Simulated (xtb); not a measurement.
xtb input:

```bash
xtb mol.xyz --gfn 2 --sp --chrg 0 --uhf 0
```
mol.xyz:
```
1

Sr     0.00000000     0.00000000     0.00000000
```

Q: Predict the final energy.

A: -0.46243 Eh (GFN2-xTB).
